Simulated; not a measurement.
Reactions of H$_{5}$ISi$_{2}$, SMILES `[SiH3][SiH2]I`.

Gas-phase electronic energies from the program, PBE0-D4/def2-TZVP geometries. CCSD(T)/CBS is the MP2 limit (def2-TZVPP, def2-QZVPP) plus CCSD(T) − MP2 in def2-TZVPP, frozen cores. This one scheme is used for every species, atoms too. Functionals use def2-TZVPP. Open shells (•) are unrestricted, without spin–orbit coupling. Spin–orbit coupling would lower the free atoms: a little for Si; strongly for I. Elements past krypton have def2 core potentials. For Br, Ge, I, In outer-core shells are correlated without core-valence functions, so the limit isn't a true one: a few kJ/mol of doubt a bond, and 10 to 20 or more in all where bonds break to atoms. Scalar relativity is left out up to krypton. One conformer a species, not always the lowest.

| reaction | CCSD(T)/CBS(def2) (kJ/mol) |
| --- | --- |
| `[SiH3][SiH2]I` + `[OH][Al]([OH])[Br]` → `[OH][Al]([Br])[O][SiH3]` + `[SiH3]I` | -100 |
| `[SiH3][SiH2]I` + H₂O → `O[SiH2]I` + SiH₄ | -87 |
| `[SiH3][SiH2]I` → 5 H• + I• + 2 Si• | ? |
| `[SiH3][SiH2]I` + CH₃SH → `CS[SiH2]I` + SiH₄ | -61 |
| `[SiH3][SiH2]I` → I• + `[SiH2][SiH3]`• | 346 |
| `[SiH3][SiH2]I` + `B[Si](O)(F)Cl` → `B[Si](F)(Cl)O[SiH3]` + `[SiH3]I` | -97 |
| `[SiH3][SiH2]I` + `[OH][In]([OH])[Cl]` → `[OH][In]([Cl])[O][SiH3]` + `[SiH3]I` | -93 |
| `[SiH3][SiH2]I` + `[NH2][GeH3]` → `[SiH3][SiH2][NH][GeH3]` + HI | 39 |
| `[SiH3][SiH2]I` + HCl → `Cl[SiH2]I` + SiH₄ | ? |
| `[SiH3][SiH2]I` + `OBO` → `OBO[SiH2][SiH3]` + HI | ? |

Q: Fill in the missing values. (An estimate is asked.)

A: the program gave: `[SiH3][SiH2]I` → 5 H• + I• + 2 Si•: +2198.8 kJ/mol; `[SiH3][SiH2]I` + HCl → `Cl[SiH2]I` + SiH₄: -87.4 kJ/mol; `[SiH3][SiH2]I` + `OBO` → `OBO[SiH2][SiH3]` + HI: +10.2 kJ/mol.

Largest T1 diagnostic: 0.016, for `[OH][In]([OH])[Cl]`.

Wall times of runs on species here (2 to 13 atoms): PBE0-D4/def2-TZVPP single point (21 runs), 0.2 to 14 s each; MP2/def2-QZVPP single point (14 runs), 6 to 34 s each; PBE0-D4/def2-TZVP relaxation (21 runs), 0.65 s to 3.7 min each; PBE0-D4/def2-TZVP vibrational analysis (18 runs), 0.8 s to 4.5 min each. They ran on 2 to 4 threads of various AMD EPYC, Arm Neoverse and Intel Xeon processors (where recorded). Some hosts were shared with other jobs. The program was a development build.
